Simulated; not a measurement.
**Nudged elastic band run: BBrH3NS**

The input (input.yaml):

```yaml
crystal:
  periodic: [false, false, false]
  atoms:
    - { symbol: "N", position_ang: [-0.187922, 0.947796, -0.06941] }
    - { symbol: B, position_ang: [-0.217984, -0.427164, -0.292308] }
    - { symbol: S, position_ang: [0.807988, -1.656583, 0.560999] }
    - { symbol: Br, position_ang: [-1.448203, -1.121628, -1.620618] }
    - { symbol: H, position_ang: [-0.785866, 1.583257, -0.579469] }
    - { symbol: H, position_ang: [0.418813, 1.394582, 0.603424] }
    - { symbol: H, position_ang: [1.474375, -0.78826, 1.351683] }
basis:
  gaussian: { orbitals: def2-SVP }
hamiltonian:
  xc: r2scanh
  dispersion: d4
neb:
  order_check: false
  images: 7
  f_tol: 0.05
  max_iterations: 60
  final_atoms:
    - { symbol: "N", position_ang: [-0.18755345, 0.94778338, -0.0680943] }
    - { symbol: B, position_ang: [-0.21922612, -0.42650247, -0.29315895] }
    - { symbol: S, position_ang: [0.80700593, -1.65560334, 0.55967811] }
    - { symbol: Br, position_ang: [-1.44828883, -1.12434511, -1.62009941] }
    - { symbol: H, position_ang: [0.42215678, 1.39302978, 0.60317912] }
    - { symbol: H, position_ang: [-0.78597292, 1.58413699, -0.57662831] }
    - { symbol: H, position_ang: [1.47307962, -0.78649922, 1.34942473] }
  initial_path:
    images:
      - { positions_ang: [[-0.187922, 0.947796, -0.06941], [-0.217984, -0.427164, -0.292308], [0.807988, -1.656583, 0.560999], [-1.448203, -1.121628, -1.620618], [-0.785866, 1.583257, -0.579469], [0.418813, 1.394582, 0.603424], [1.474375, -0.78826, 1.351683]] }
      - { positions_ang: [[-0.27242701, 0.98030055, -0.01839345], [-0.26195043, -0.41355674, -0.24382705], [0.7336735, -1.59301754, 0.70869462], [-1.35127872, -1.14756184, -1.64666851], [-0.73017993, 1.58711746, -0.62069584], [0.3888544, 1.40533149, 0.6281723], [1.55450919, -0.88661338, 1.14701892]] }
      - { positions_ang: [[-0.35693203, 1.0128051, 0.03262311], [-0.30591685, -0.39994947, -0.19534609], [0.65935899, -1.52945207, 0.85639024], [-1.25435444, -1.17349569, -1.67271901], [-0.67449387, 1.59097792, -0.66192267], [0.3588958, 1.41608098, 0.65292059], [1.63464339, -0.98496676, 0.94235484]] }
      - { positions_ang: [[-0.44143704, 1.04530965, 0.08363966], [-0.34988328, -0.38634221, -0.14686514], [0.58504449, -1.46588661, 1.00408585], [-1.15743016, -1.19942953, -1.69876952], [-0.6188078, 1.59483838, -0.70314951], [0.32893721, 1.42683046, 0.67766889], [1.71477758, -1.08332015, 0.73769076]] }
      - { positions_ang: [[-0.52594206, 1.07781421, 0.13465622], [-0.39384971, -0.37273494, -0.09838418], [0.51072999, -1.40232114, 1.15178147], [-1.06050588, -1.22536338, -1.72482003], [-0.56312173, 1.59869884, -0.74437635], [0.29897861, 1.43757995, 0.70241718], [1.79491178, -1.18167353, 0.53302668]] }
      - { positions_ang: [[-0.44134491, 1.0453065, 0.08396859], [-0.35019381, -0.38617683, -0.14707787], [0.58479897, -1.46564169, 1.00375563], [-1.15745162, -1.20010881, -1.69863987], [-0.3168021, 1.54728157, -0.40748748], [0.02774073, 1.47421921, 0.38265581], [1.71445374, -1.08287995, 0.7371262]] }
      - { positions_ang: [[-0.35674775, 1.01279879, 0.03328096], [-0.30653791, -0.39961871, -0.19577156], [0.65886796, -1.52896224, 0.85572979], [-1.25439736, -1.17485424, -1.67245972], [-0.07048248, 1.49586431, -0.07059861], [-0.24349716, 1.51085847, 0.06289443], [1.6339957, -0.98408638, 0.94122571]] }
      - { positions_ang: [[-0.2721506, 0.98029109, -0.01740667], [-0.26288202, -0.41306059, -0.24446526], [0.73293695, -1.59228279, 0.70770395], [-1.35134309, -1.14959968, -1.64627957], [0.17583715, 1.44444704, 0.26629026], [-0.51473504, 1.54749773, -0.25686694], [1.55353766, -0.8852928, 1.14532522]] }
      - { positions_ang: [[-0.18755345, 0.94778338, -0.0680943], [-0.21922612, -0.42650247, -0.29315895], [0.80700593, -1.65560334, 0.55967811], [-1.44828883, -1.12434511, -1.62009941], [0.42215678, 1.39302978, 0.60317912], [-0.78597292, 1.58413699, -0.57662831], [1.47307962, -0.78649922, 1.34942473]] }
```

Launched with:

```bash
$ dft run input.yaml --threads 2 --pin off --max-ram 3072MiB --backend cpu --events-out ev --progress --plain --runs-dir out
```

Output, in part (warnings, iteration lines, the closing report on the highest movable image, with atoms numbered from 0):

```
NEB end point (image 0): max|allowed force component| = 1.266e-2 eV/Å (the criterion of neb.relax_end_points is 1.000e-2)
NEB end point (image 8): max|allowed force component| = 9.584e-3 eV/Å (the criterion of neb.relax_end_points is 1.000e-2)
NEB iter   1: max|band force component| = 2.498e2 eV/Å  barrier→ = 70.1627 eV  barrier← = 70.1628 eV  Δτ_max = 0.2000 Å  (230 SCF iters)
NEB iter   2: max|band force component| = 1.494e2 eV/Å  barrier→ = 46.2325 eV  barrier← = 46.2325 eV  Δτ_max = 0.1960 Å  (204 SCF iters)
NEB iter   3: max|band force component| = 8.422e1 eV/Å  barrier→ = 24.3575 eV  barrier← = 24.3575 eV  Δτ_max = 0.1938 Å  (209 SCF iters)
NEB iter   4: max|band force component| = 4.499e1 eV/Å  barrier→ = 14.3433 eV  barrier← = 14.3433 eV  Δτ_max = 0.2000 Å  (207 SCF iters)
NEB iter   5: max|band force component| = 2.428e1 eV/Å  barrier→ = 8.7056 eV  barrier← = 8.7056 eV  Δτ_max = 0.1988 Å  (200 SCF iters)
NEB iter   6: max|band force component| = 1.257e1 eV/Å  barrier→ = 5.9270 eV  barrier← = 5.9270 eV  Δτ_max = 0.1939 Å  (199 SCF iters)
NEB iter   7: max|band force component| = 8.127e0 eV/Å  barrier→ = 4.6861 eV  barrier← = 4.6861 eV  Δτ_max = 0.1959 Å  (196 SCF iters)
NEB iter   8: max|band force component| = 4.169e0 eV/Å  barrier→ = 3.4656 eV  barrier← = 3.4656 eV  Δτ_max = 0.1924 Å  (200 SCF iters)
NEB iter   9: max|band force component| = 3.727e0 eV/Å  barrier→ = 2.9195 eV  barrier← = 2.9195 eV  Δτ_max = 0.2000 Å  (200 SCF iters)
NEB iter  10: max|band force component| = 3.258e0 eV/Å  barrier→ = 1.6298 eV  barrier← = 1.6298 eV  Δτ_max = 0.1982 Å  (187 SCF iters)
NEB iter  11: max|band force component| = 3.441e0 eV/Å  barrier→ = 0.8416 eV  barrier← = 0.8416 eV  Δτ_max = 0.1003 Å  (196 SCF iters)
NEB iter  12: max|band force component| = 2.107e0 eV/Å  barrier→ = 0.8352 eV  barrier← = 0.8352 eV  Δτ_max = 0.1006 Å  (183 SCF iters)
NEB iter  13: max|band force component| = 8.617e-1 eV/Å  barrier→ = 0.8256 eV  barrier← = 0.8256 eV  Δτ_max = 0.1975 Å  (189 SCF iters)
NEB iter  14: max|band force component| = 6.147e-1 eV/Å  barrier→ = 0.7869 eV  barrier← = 0.7869 eV  Δτ_max = 0.1974 Å  (192 SCF iters)
NEB iter  15: max|band force component| = 3.493e-1 eV/Å  barrier→ = 0.8331 eV  barrier← = 0.8331 eV  CI = image 4  Δτ_max = 0.1147 Å  (192 SCF iters)
NEB iter  16: max|band force component| = 5.281e-1 eV/Å  barrier→ = 0.8290 eV  barrier← = 0.8290 eV  CI = image 4  Δτ_max = 0.0577 Å  (194 SCF iters)
NEB iter  17: max|band force component| = 1.213e-1 eV/Å  barrier→ = 0.8235 eV  barrier← = 0.8235 eV  CI = image 4  Δτ_max = 0.0329 Å  (180 SCF iters)
NEB iter  18: max|band force component| = 6.316e-2 eV/Å  barrier→ = 0.8225 eV  barrier← = 0.8225 eV  CI = image 4  Δτ_max = 0.0075 Å  (176 SCF iters)
NEB iter  19: max|band force component| = 2.481e-2 eV/Å  barrier→ = 0.8224 eV  barrier← = 0.8225 eV  CI = image 4  Δτ_max = 0.0000 Å  (335 SCF iters)
Total energy: -83083.46388489 eV, -3053.2609817751 hartree
Atom 0 at    -0.353513     1.016723    -0.152182 Å, force     0.007571     0.004713    -0.009037 eV/Å
Atom 1 at    -0.343050    -0.417903    -0.277237 Å, force    -0.015319     0.014992     0.001048 eV/Å
Atom 2 at     0.867164    -1.565306     0.420640 Å, force     0.019209    -0.002825     0.011828 eV/Å
Atom 3 at    -1.740213    -1.309110    -1.285072 Å, force     0.003891    -0.000037     0.000455 eV/Å
Atom 4 at     0.447320     1.482523    -0.570537 Å, force    -0.006848    -0.001785     0.003003 eV/Å
Atom 5 at    -0.458185     1.358961     0.799049 Å, force     0.001571    -0.005724     0.000287 eV/Å
Atom 6 at     1.641677    -0.633888     1.019640 Å, force    -0.010075    -0.009334    -0.007584 eV/Å
Dipole moment:     0.454363     0.463241     0.343115 e Å
```

The forces met the threshold. A vibrational analysis at the climbing image gives one clearly imaginary mode, 511i cm⁻¹: a first-order saddle point.

Final band (atoms are numbered from 1 in the order of the input):

```
image  path coordinate (Å)  energy (kcal/mol)  dihedral H5–N1–B2–Br4 (°)
    0                 0.00                0.0                          0
    1                 0.47                1.7                        -19
    2                 0.94                8.0                        -53
    3                 1.41               15.7                        -88
    4                 1.88               19.0                       -117
    5                 2.35               15.7                       -136
    6                 2.81                8.0                       -150
    7                 3.28                1.8                       -164
    8                 3.75                0.0                       -180
```

The run took 6.9 min on 2 threads of Arm Neoverse V2, on a shared host, peak memory 0.22 GiB.
